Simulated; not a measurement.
`C=CC[SiH](F)F` + `[SiH3]S` → `C=CCS[SiH3]` + `F[SiH2]F`  (substitution at a C–Si bond)

Program: an electronic-structure code. Geometries: PBE0-D4/def2-TZVP. ΔE: electronic, gas phase. CCSD(T)/CBS is the MP2 limit (def2-TZVPP, def2-QZVPP) plus CCSD(T) − MP2 in def2-TZVPP, frozen cores. This one scheme is used for every species. DFT in def2-TZVPP. One conformer a species, not always the lowest.

| species | r2SCANh-D4 energy (Eh) |
| --- | --- |
| `C=CC[SiH](F)F` | -607.18223 |
| `[SiH3]S` | -690.06902 |
| `C=CCS[SiH3]` | -806.73991 |
| `F[SiH2]F` | -490.48825 |

Task: Work out ΔE.

Result: ΔE = (-806.73991) + (-490.48825) − (-607.18223) − (-690.06902) = 0.02309 Eh = +0.63 eV. CCSD(T)/CBS gives +0.57 eV.

Task: What do rigid-rotor, harmonic-oscillator terms from PBE0-D4/def2-TZVP frequencies (298.15 K, 1 bar) make of the CCSD(T)/CBS value? (An estimate is asked.)

Result: the program gave: ΔZPE = +0.04 eV, ΔH = +0.59 eV, ΔS = -14 J/(mol·K), ΔG = +0.63 eV.

Largest T1 diagnostic among the species: 0.012.

The D4 term adds −0.06 eV with B3LYP and −0.04 eV with PBE0; it sums over pairs of atoms, weighted by their polarisabilities, and B3LYP, whose exchange is more repulsive, gets the larger term. In def2-TZVPP, CCSD(T) changes the Hartree–Fock value by −0.05 eV (the triples alone add −0.03 eV) and MP2 changes it by −0.09 eV.

B3LYP here is the variant with VWN-RPA as its local correlation; programs differ in this.

Wall times of runs on species here (5 to 13 atoms): PBE0-D4/def2-TZVPP single point (4 runs), 0.6 to 6 s each; PBE0-D4/def2-TZVP vibrational analysis (4 runs), 4.1 s to 5.9 min each. They ran on 2 to 4 threads of Arm Neoverse N1 or Arm Neoverse V2 (where recorded). Some hosts were shared with other jobs. The program was a development build.
